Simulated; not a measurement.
Fr+, 86 electrons, occupied as [Xe] 4f14 5d10 6s1.75 6p6 6d0.25 (fractional occupations, a model configuration).

Calculated with a radial shooting solver on a logarithmic mesh with Libxc functionals: Dirac Kohn-Sham, AM05, spin-unpolarised, spherical densities, finite nucleus; open shells fill j = l - 1/2 first; Fermi nuclear charge, rms radius 5.6951 fm.

Energy parts (hartree):
| part | energy |
|---|---|
| total | -24305.9460 |
| kinetic | 28927.7677 |
| electron-nucleus | -62012.4182 |
| Hartree | 9199.2521 |
| exchange-correlation | -420.5475 |

Orbitals (lengths in bohr, moments of r in powers of bohr; <r^-3> diverges for s and p1/2; r(max) is where P^2 peaks):
orbital,occ.,eigenvalue (hartree),<r^2>,r(max),<r^4>,<r^-3>
1s1/2,2,-3712.995,0.0003061,0.008960,2.633e-07,-
2s1/2,2,-678.8927,0.004550,0.05280,0.00003671,-
2p1/2,2,-653.9868,0.003167,0.03817,0.00002129,-
2p3/2,4,-547.2198,0.004339,0.04647,0.00003697,28850
3s1/2,2,-167.6031,0.02943,0.1487,0.001314,-
3p1/2,2,-156.1862,0.02657,0.1380,0.001124,-
3p3/2,4,-131.9642,0.03279,0.1547,0.001683,6982
3d3/2,4,-113.3058,0.02478,0.1194,0.001083,1235
3d5/2,6,-108.2532,0.02645,0.1239,0.001218,980.3
4s1/2,2,-40.69006,0.1387,0.3324,0.02765,-
4p1/2,2,-35.62242,0.1393,0.3288,0.02858,-
4p3/2,4,-29.48646,0.1686,0.3619,0.04169,1781
4d3/2,4,-21.25341,0.1712,0.3510,0.04565,291.2
4d5/2,6,-20.11110,0.1809,0.3608,0.05086,225.2
4f5/2,6,-9.33670,0.1839,0.3118,0.06266,52.94
4f7/2,8,-9.05651,0.1892,0.3162,0.06620,49.87
5s1/2,2,-8.34618,0.6303,0.7049,0.5626,-
5p1/2,2,-6.47837,0.6995,0.7308,0.7081,-
5p3/2,4,-5.15611,0.8544,0.8044,1.059,380.7
5d3/2,4,-2.45388,1.178,0.8934,2.174,47.77
5d5/2,6,-2.27022,1.256,0.9196,2.480,36.30
6s1/2,1.75,-1.26900,3.454,1.578,17.49,-
6p1/2,2,-0.79741,4.630,1.769,32.75,-
6p3/2,4,-0.62197,5.960,1.992,54.68,48.44
7s1/2,0,-0.22645,24.51,4.092,900.7,-
6d3/2,0.25,-0.16570,18.98,3.082,657.0,2.264
6d5/2,0,-0.15724,20.74,3.223,781.7,1.655
7p1/2,0,-0.14675,40.04,5.183,2430,-
7p3/2,0,-0.12939,49.65,5.849,3680,4.942

The highest occupied level is 6d3/2 at -4.509 eV. The configuration is held as typed, so some empty levels lie below it. Summed over all electrons, <r^2> = 68.37 bohr^2, which gives a Langevin (diamagnetic) susceptibility term of -54.1 x 10^-6 cm^3/mol.

Run on one thread of a shared host, so times are rough (Arm Neoverse V2): 0.2 s of CPU time, 0.2 s wall, 14 iterations on 2398 mesh points.
